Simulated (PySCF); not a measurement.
## NMR parameters of InMe2(acnac)

InMe2(acnac), C7H14InNO, point group C1.

Bonds: In1-C2, In1-C6, In1-O10, In1-N16, O10-C11, C11-C12, C11-C13, C13-C14, C14-C15, C14-N16. C2 carries H3, H4, H5; C6 carries H7, H8, H9; C12 carries H17, H18, H19; C13 carries H20; C15 carries H21, H22, H23; N16 carries H24.

GIAO calculations in PySCF on the PBE0-D3(BJ)/def2-SVP structure: isolated species, scalar relativity only through the core potential, equivalent atoms averaged; basis pcSseg-1 (def2-TZVP on In).

Problem. Give the isotropic shieldings (ppm) with KT2, PBE0.

Solution. 
| atoms | environment | KT2 | PBE0 |
| --- | --- | --- | --- |
| O10 | oxygen bonded to C, In | 17.7 | 12.0 |
| N16 | nitrogen bonded to C, In, H | 83.6 | 78.6 |
| C11 | carbon bonded to 2 C, O | 4.9 | -8.9 |
| C14 | carbon bonded to 2 C, N | 21.7 | 7.8 |
| C13 | carbon bonded to 2 C, H | 90.0 | 86.0 |
| C15 | carbon bonded to C, 3 H | 154.3 | 155.1 |
| C12 | carbon bonded to C, 3 H | 154.4 | 154.3 |
| C2/C6 | carbon bonded to In, 3 H | 191.0 | 194.9 |
| H24 | hydrogen on a nitrogen bonded to C, In | 26.27 | 26.24 |
| H20 | hydrogen on a carbon bonded to 2 C | 26.55 | 26.49 |
| H17/H18/H19 | hydrogen on a carbon bonded to C | 29.30 | 29.33 |
| H21/H22/H23 | hydrogen on a carbon bonded to C | 29.42 | 29.44 |
| H3/H4/H5/H7/H8/H9 | hydrogen on a carbon bonded to In | 31.32 | 31.50 |
| HOMO–LUMO gap (eV) | – | 3.24 | 5.07 |

Problem. And the chemical shifts, against references computed in the same way?

Solution. 
```tsv
atoms	nucleus, reference	KT2	PBE0
O10	¹⁷O, H2O	312.9	322.6
N16	¹⁵N, NH3	180.7	187.0
C11	¹³C, TMS	178.3	193.3
C14	¹³C, TMS	161.5	176.6
C13	¹³C, TMS	93.2	98.4
C15	¹³C, TMS	28.9	29.3
C12	¹³C, TMS	28.8	30.1
C2/C6	¹³C, TMS	-7.8	-10.5
H24	¹H, TMS	4.91	5.03
H20	¹H, TMS	4.63	4.78
H17/H18/H19	¹H, TMS	1.88	1.94
H21/H22/H23	¹H, TMS	1.76	1.82
H3/H4/H5/H7/H8/H9	¹H, TMS	-0.14	-0.23
```

Problem. Which part of the shielding of O10 depends on the functional?

Solution. Diamagnetic: KT2 408, PBE0 407 ppm; paramagnetic: KT2 -390, PBE0 -395 ppm. The diamagnetic part, set mainly by inner electrons, hardly moves; the paramagnetic part goes with low-lying magnetically allowed excitations and carries the spread.

In is described by an effective core potential, so it has no shielding of its own here; spin–orbit effects on the atoms bonded to it, which can be large, are absent, and the values of these neighbours are rough. Unscaled 17O shifts of doubly bonded oxygen tend to come out too high, by tens of ppm or more. Experimental scales use liquid or dissolved standards, which lie at an offset from isolated NH3 (liquid NH3: subtract about 20 ppm) and H2O (liquid H2O: subtract about 36 ppm). Unscaled 15N shifts of sp2 nitrogen come out 20 to 40 ppm too high even then.

Wall-clock times with 24 atoms in the input: PBE0/pcSseg-1 In:def2-TZVP NMR shielding, 70 s; KT2/pcSseg-1 In:def2-TZVP NMR shielding, 74 s. They ran on one thread of Intel Xeon 6975P-C. Each time covers all that its run computed. The hosts were shared, so the times are rough.
